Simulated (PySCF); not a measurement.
PySCF job for C₂H₆Be, SMILES [CH3][Be][CH3], ωB97X/def2-TZVPD. Coordinates come from a r2SCAN-D4/def2-TZVP optimisation. The isomer is the one that the SMILES or the coordinates give; other isomers of the formula were not compared.

```python
import numpy as np
from pyscf import gto, scf, dft, lo
from pyscf.data import radii
from pyscf.prop.polarizability import rks as pol

mol = gto.M(
    atom='''
    Be    0.00000000   -0.00000000   -0.00000000
    C     0.00000000   -0.00000000   -1.68067068
    H     0.87818247    0.50701889   -2.09608683
    H    -0.87818248    0.50701889   -2.09608683
    H     0.00000000   -1.01403778   -2.09608683
    C    -0.00000000    0.00000000    1.68067068
    H     0.87818248   -0.50701889    2.09608683
    H    -0.87818247   -0.50701889    2.09608683
    H    -0.00000000    1.01403778    2.09608683
    ''',
    basis='def2-TZVPD',
    charge=0,
    spin=0,
    symmetry=True,
    max_memory=1600,
    verbose=4,
)
mf = dft.RKS(mol, xc='wb97x').density_fit(auxbasis='def2-universal-jkfit')
mf.grids.level = 3
mf.conv_tol = 1e-10
mf.max_cycle = 100
mf.kernel()
mf.analyze()

# [left out here: the lines that compute and print the populations, bond orders and multipoles]
```

It prints:

```
PySCF version 2.14.0

[INPUT] verbose = 4
[INPUT] num. atoms = 9
[INPUT] num. electrons = 22
[INPUT] charge = 0
[INPUT] spin (= nelec alpha-beta = 2S) = 0
[INPUT] symmetry True subgroup None
[INPUT] Mole.unit = angstrom
[INPUT] Symbol           X                Y                Z      unit          X                Y                Z       unit  Magmom
[INPUT]  1 Be     0.000000000000   0.000000000000   0.000000000000 AA    0.000000000000   0.000000000000   0.000000000000 Bohr   0.0
[INPUT]  2 C      0.000000000000   0.000000000000  -1.680670680000 AA    0.000000000000   0.000000000000  -3.176007290787 Bohr   0.0
[INPUT]  3 H      0.878182470000   0.507018890000  -2.096086830000 AA    1.659524355694   0.958126842081  -3.961030042008 Bohr   0.0
[INPUT]  4 H     -0.878182480000   0.507018890000  -2.096086830000 AA   -1.659524374591   0.958126842081  -3.961030042008 Bohr   0.0
[INPUT]  5 H      0.000000000000  -1.014037780000  -2.096086830000 AA    0.000000000000  -1.916253684162  -3.961030042008 Bohr   0.0
[INPUT]  6 C      0.000000000000   0.000000000000   1.680670680000 AA    0.000000000000   0.000000000000   3.176007290787 Bohr   0.0
[INPUT]  7 H      0.878182480000  -0.507018890000   2.096086830000 AA    1.659524374591  -0.958126842081   3.961030042008 Bohr   0.0
[INPUT]  8 H     -0.878182470000  -0.507018890000   2.096086830000 AA   -1.659524355694  -0.958126842081   3.961030042008 Bohr   0.0
[INPUT]  9 H      0.000000000000   1.014037780000   2.096086830000 AA    0.000000000000   1.916253684162   3.961030042008 Bohr   0.0

nuclear repulsion = 51.3758940886589
point group symmetry = D3d, use subgroup C2h
symmetry origin: [0. 0. 0.]
symmetry axis x: [-0.00000000e+00  1.00000000e+00  2.60016405e-16]
symmetry axis y: [ 7.33249892e-10 -2.60016405e-16  1.00000000e+00]
symmetry axis z: [ 1.00000000e+00  1.90657001e-25 -7.33249892e-10]
num. orbitals of irrep Ag = 49
num. orbitals of irrep Bg = 25
num. orbitals of irrep Au = 27
num. orbitals of irrep Bu = 49
[...]
MO #82 (Ag #28), energy= 1.19168653090841 occ= 0
MO #83 (Au #15), energy= 1.21792412222899 occ= 0
MO #84 (Bu #28), energy= 1.21792755990765 occ= 0
MO #85 (Ag #29), energy= 1.30095886903595 occ= 0
MO #86 (Bg #14), energy= 1.32453496666699 occ= 0
MO #87 (Ag #30), energy= 1.32454430427627 occ= 0
MO #88 (Bu #29), energy= 1.3854501598684 occ= 0
MO #89 (Au #16), energy= 1.74485825343678 occ= 0
MO #90 (Bg #15), energy= 1.75215940681148 occ= 0
MO #91 (Bg #16), energy= 1.82681726074356 occ= 0
MO #92 (Ag #31), energy= 1.82682719738522 occ= 0
MO #93 (Au #17), energy= 1.83648936990891 occ= 0
MO #94 (Bu #30), energy= 1.83649768535008 occ= 0
MO #95 (Ag #32), energy= 1.9115307398806 occ= 0
MO #96 (Bu #31), energy= 1.95040953557913 occ= 0
MO #97 (Au #18), energy= 2.04413545381289 occ= 0
MO #98 (Bu #32), energy= 2.04414317991042 occ= 0
MO #99 (Bu #33), energy= 2.1555711796713 occ= 0
MO #100 (Bg #17), energy= 2.22336883920103 occ= 0
MO #101 (Ag #33), energy= 2.22338187493846 occ= 0
MO #102 (Ag #34), energy= 2.22396508261713 occ= 0
MO #103 (Ag #35), energy= 2.31644923342636 occ= 0
MO #104 (Bu #34), energy= 2.32809435683672 occ= 0
MO #105 (Bu #35), energy= 2.34350184297364 occ= 0
MO #106 (Au #19), energy= 2.34351207111112 occ= 0
MO #107 (Ag #36), energy= 2.44274780625442 occ= 0
MO #108 (Ag #37), energy= 2.47839826321704 occ= 0
MO #109 (Bg #18), energy= 2.47841358561626 occ= 0
MO #110 (Bg #19), energy= 2.62219346684617 occ= 0
MO #111 (Ag #38), energy= 2.62221567281158 occ= 0
MO #112 (Bu #36), energy= 2.62690048101256 occ= 0
MO #113 (Au #20), energy= 2.65632813763485 occ= 0
MO #114 (Bu #37), energy= 2.65635328246982 occ= 0
MO #115 (Ag #39), energy= 2.78138599107299 occ= 0
MO #116 (Bg #20), energy= 2.78138648485145 occ= 0
MO #117 (Au #21), energy= 2.80443210171742 occ= 0
MO #118 (Bu #38), energy= 2.80443220493573 occ= 0
MO #119 (Ag #40), energy= 3.04002546425419 occ= 0
MO #120 (Bu #39), energy= 3.05568498607759 occ= 0
MO #121 (Ag #41), energy= 3.14573012214655 occ= 0
MO #122 (Au #22), energy= 3.29953905610919 occ= 0
MO #123 (Bu #40), energy= 3.2995660697466 occ= 0
MO #124 (Bg #21), energy= 3.33415261640197 occ= 0
MO #125 (Ag #42), energy= 3.33417473298291 occ= 0
MO #126 (Au #23), energy= 3.34519229614512 occ= 0
MO #127 (Bu #41), energy= 3.34520611197653 occ= 0
MO #128 (Bu #42), energy= 3.3950595855226 occ= 0
MO #129 (Au #24), energy= 3.42759699600611 occ= 0
MO #130 (Bg #22), energy= 3.42997996963786 occ= 0
MO #131 (Bg #23), energy= 3.44353865531293 occ= 0
MO #132 (Ag #43), energy= 3.44356332807898 occ= 0
MO #133 (Ag #44), energy= 3.66953759824961 occ= 0
MO #134 (Au #25), energy= 3.74443488781102 occ= 0
MO #135 (Bu #43), energy= 3.74443996563104 occ= 0
MO #136 (Bg #24), energy= 3.76492147635631 occ= 0
MO #137 (Ag #45), energy= 3.76492285634902 occ= 0
MO #138 (Bu #44), energy= 3.77566744450366 occ= 0
MO #139 (Au #26), energy= 4.46034570619593 occ= 0
MO #140 (Bu #45), energy= 4.46038560458628 occ= 0
MO #141 (Bg #25), energy= 4.47886812962269 occ= 0
MO #142 (Ag #46), energy= 4.47890954820113 occ= 0
MO #143 (Ag #47), energy= 4.57602047619014 occ= 0
MO #144 (Bu #46), energy= 4.61860774284363 occ= 0
MO #145 (Bu #47), energy= 5.75589234891433 occ= 0
MO #146 (Au #27), energy= 5.75589273151079 occ= 0
MO #147 (Bu #48), energy= 7.08863223836942 occ= 0
MO #148 (Ag #48), energy= 8.34093092259533 occ= 0
MO #149 (Ag #49), energy= 22.4726367867459 occ= 0
MO #150 (Bu #49), energy= 22.5038613543282 occ= 0
 ** Mulliken pop on meta-lowdin orthogonal AOs  **
 ** Mulliken pop  **
pop of  0 Be 1s           1.99985
pop of  0 Be 2s           0.68623
pop of  0 Be 3s           0.00199
pop of  0 Be 4s           0.00015
pop of  0 Be 5s           0.00013
pop of  0 Be 2px          0.00334
pop of  0 Be 2py          0.00334
pop of  0 Be 2pz          0.02934
pop of  0 Be 3px          0.00202
pop of  0 Be 3py          0.00202
pop of  0 Be 3pz          0.02519
pop of  0 Be 4px          0.00000
pop of  0 Be 4py          0.00000
pop of  0 Be 4pz          0.00233
pop of  0 Be 5px          0.00060
pop of  0 Be 5py          0.00060
pop of  0 Be 5pz          0.00558
pop of  0 Be 3dxy         0.00013
pop of  0 Be 3dyz         0.00003
pop of  0 Be 3dz^2        0.00044
pop of  0 Be 3dxz         0.00003
pop of  0 Be 3dx2-y2      0.00013
pop of  1 C 1s            1.99991
pop of  1 C 2s            1.15702
pop of  1 C 3s            0.00327
pop of  1 C 4s            0.00351
pop of  1 C 5s            0.00059
pop of  1 C 6s            0.00013
pop of  1 C 2px           1.14379
pop of  1 C 2py           1.14379
pop of  1 C 2pz           1.48388
pop of  1 C 3px           0.00023
pop of  1 C 3py           0.00023
pop of  1 C 3pz           0.00497
pop of  1 C 4px           0.00005
pop of  1 C 4py           0.00005
pop of  1 C 4pz           0.00514
pop of  1 C 3dxy          0.00071
pop of  1 C 3dyz          0.00011
pop of  1 C 3dz^2         0.00452
pop of  1 C 3dxz          0.00011
pop of  1 C 3dx2-y2       0.00071
pop of  1 C 4dxy          0.00017
pop of  1 C 4dyz          0.00086
pop of  1 C 4dz^2         0.00016
pop of  1 C 4dxz          0.00086
pop of  1 C 4dx2-y2       0.00017
pop of  1 C 5dxy          0.00003
pop of  1 C 5dyz          0.00017
pop of  1 C 5dz^2         0.00582
pop of  1 C 5dxz          0.00017
pop of  1 C 5dx2-y2       0.00003
pop of  1 C 4f-3          0.00079
pop of  1 C 4f-2          0.00000
pop of  1 C 4f-1          0.00002
pop of  1 C 4f+0          0.00160
pop of  1 C 4f+1          0.00002
pop of  1 C 4f+2          0.00000
pop of  1 C 4f+3          0.00000
pop of  2 H 1s            0.87803
pop of  2 H 2s            0.00255
pop of  2 H 3s            0.00179
pop of  2 H 2px           0.00042
pop of  2 H 2py           0.00014
pop of  2 H 2pz           0.00083
pop of  2 H 3px           0.00021
pop of  2 H 3py           0.00015
pop of  2 H 3pz           0.00077
pop of  3 H 1s            0.87803
pop of  3 H 2s            0.00255
pop of  3 H 3s            0.00179
pop of  3 H 2px           0.00042
pop of  3 H 2py           0.00014
pop of  3 H 2pz           0.00083
pop of  3 H 3px           0.00021
pop of  3 H 3py           0.00015
pop of  3 H 3pz           0.00077
pop of  4 H 1s            0.87803
pop of  4 H 2s            0.00255
pop of  4 H 3s            0.00179
pop of  4 H 2px           0.00000
pop of  4 H 2py           0.00056
pop of  4 H 2pz           0.00083
pop of  4 H 3px           0.00013
pop of  4 H 3py           0.00023
pop of  4 H 3pz           0.00077
pop of  5 C 1s            1.99991
pop of  5 C 2s            1.15702
pop of  5 C 3s            0.00327
pop of  5 C 4s            0.00351
pop of  5 C 5s            0.00059
pop of  5 C 6s            0.00013
pop of  5 C 2px           1.14379
pop of  5 C 2py           1.14379
pop of  5 C 2pz           1.48388
pop of  5 C 3px           0.00023
pop of  5 C 3py           0.00023
pop of  5 C 3pz           0.00497
pop of  5 C 4px           0.00005
pop of  5 C 4py           0.00005
pop of  5 C 4pz           0.00514
pop of  5 C 3dxy          0.00071
pop of  5 C 3dyz          0.00011
pop of  5 C 3dz^2         0.00452
pop of  5 C 3dxz          0.00011
pop of  5 C 3dx2-y2       0.00071
pop of  5 C 4dxy          0.00017
pop of  5 C 4dyz          0.00086
pop of  5 C 4dz^2         0.00016
pop of  5 C 4dxz          0.00086
pop of  5 C 4dx2-y2       0.00017
pop of  5 C 5dxy          0.00003
pop of  5 C 5dyz          0.00017
pop of  5 C 5dz^2         0.00582
pop of  5 C 5dxz          0.00017
pop of  5 C 5dx2-y2       0.00003
pop of  5 C 4f-3          0.00079
pop of  5 C 4f-2          0.00000
pop of  5 C 4f-1          0.00002
pop of  5 C 4f+0          0.00160
pop of  5 C 4f+1          0.00002
pop of  5 C 4f+2          0.00000
pop of  5 C 4f+3          0.00000
pop of  6 H 1s            0.87803
pop of  6 H 2s            0.00255
pop of  6 H 3s            0.00179
pop of  6 H 2px           0.00042
pop of  6 H 2py           0.00014
pop of  6 H 2pz           0.00083
pop of  6 H 3px           0.00021
pop of  6 H 3py           0.00015
pop of  6 H 3pz           0.00077
pop of  7 H 1s            0.87803
pop of  7 H 2s            0.00255
pop of  7 H 3s            0.00179
pop of  7 H 2px           0.00042
pop of  7 H 2py           0.00014
pop of  7 H 2pz           0.00083
pop of  7 H 3px           0.00021
pop of  7 H 3py           0.00015
pop of  7 H 3pz           0.00077
pop of  8 H 1s            0.87803
pop of  8 H 2s            0.00255
pop of  8 H 3s            0.00179
pop of  8 H 2px           0.00000
pop of  8 H 2py           0.00056
pop of  8 H 2pz           0.00083
pop of  8 H 3px           0.00013
pop of  8 H 3py           0.00023
pop of  8 H 3pz           0.00077
 [note: PySCF takes these on meta-Lowdin orbitals]
 ** Mulliken atomic charges  **
charge of    0Be =      1.23651
charge of    1C =     -0.96360
charge of    2H =      0.11511
charge of    3H =      0.11511
charge of    4H =      0.11511
charge of    5C =     -0.96360
charge of    6H =      0.11511
charge of    7H =      0.11511
charge of    8H =      0.11511
Dipole moment(X, Y, Z, Debye):  0.00000, -0.00000, -0.00000
Mulliken charges [ 0.4603 -0.5678  0.1126  0.1126  0.1125 -0.5678  0.1126  0.1126  0.1125] spin [0. 0. 0. 0. 0. 0. 0. 0. 0.]
lowdin charges [ 0.4757 -0.2075 -0.0101 -0.0101 -0.0101 -0.2075 -0.0101 -0.0101 -0.0101] spin [0. 0. 0. 0. 0. 0. 0. 0. 0.]
meta_lowdin charges [ 1.2365 -0.9636  0.1151  0.1151  0.1151 -0.9636  0.1151  0.1151  0.1151] spin [0. 0. 0. 0. 0. 0. 0. 0. 0.]
IAO charges [ 1.3827 -1.1196  0.1427  0.1427  0.1427 -1.1196  0.1427  0.1427  0.1427] spin [0. 0. 0. 0. 0. 0. 0. 0. 0.]
bond order Be1-C2: Mayer 0.809, Wiberg (Lowdin) 0.887
bond order Be1-H3: Mayer 0.090, Wiberg (Lowdin) 0.146
bond order C2-H3: Mayer 1.066, Wiberg (Lowdin) 1.002
bond order Be1-H4: Mayer 0.090, Wiberg (Lowdin) 0.146
bond order C2-H4: Mayer 1.066, Wiberg (Lowdin) 1.002
bond order H3-H4: Mayer -0.015, Wiberg (Lowdin) 0.144
bond order Be1-H5: Mayer 0.090, Wiberg (Lowdin) 0.146
bond order C2-H5: Mayer 1.066, Wiberg (Lowdin) 1.002
bond order H3-H5: Mayer -0.015, Wiberg (Lowdin) 0.144
bond order H4-H5: Mayer -0.015, Wiberg (Lowdin) 0.144
bond order Be1-C6: Mayer 0.809, Wiberg (Lowdin) 0.887
bond order C2-C6: Mayer 0.192, Wiberg (Lowdin) 0.162
bond order Be1-H7: Mayer 0.090, Wiberg (Lowdin) 0.146
bond order C6-H7: Mayer 1.066, Wiberg (Lowdin) 1.002
bond order Be1-H8: Mayer 0.090, Wiberg (Lowdin) 0.146
bond order C6-H8: Mayer 1.066, Wiberg (Lowdin) 1.002
bond order H7-H8: Mayer -0.015, Wiberg (Lowdin) 0.144
bond order Be1-H9: Mayer 0.090, Wiberg (Lowdin) 0.146
bond order C6-H9: Mayer 1.066, Wiberg (Lowdin) 1.002
bond order H7-H9: Mayer -0.015, Wiberg (Lowdin) 0.144
bond order H8-H9: Mayer -0.015, Wiberg (Lowdin) 0.144
dipole / D [-0.  0. -0.] traceless quadrupole (Buckingham) / D A [[ 2.4157 -0.      0.    ]
 [-0.      2.4156 -0.    ]
 [ 0.     -0.     -4.8313]]
ESP charges [ 0.7726 -0.9429  0.1858  0.1858  0.1849 -0.9429  0.1858  0.1858  0.1849]
Isotropic polarizability 41.8883592135
Polarizability anisotropy 10.0207638487
```

The run converged.

Cost: about 27 core-seconds (a rough figure).
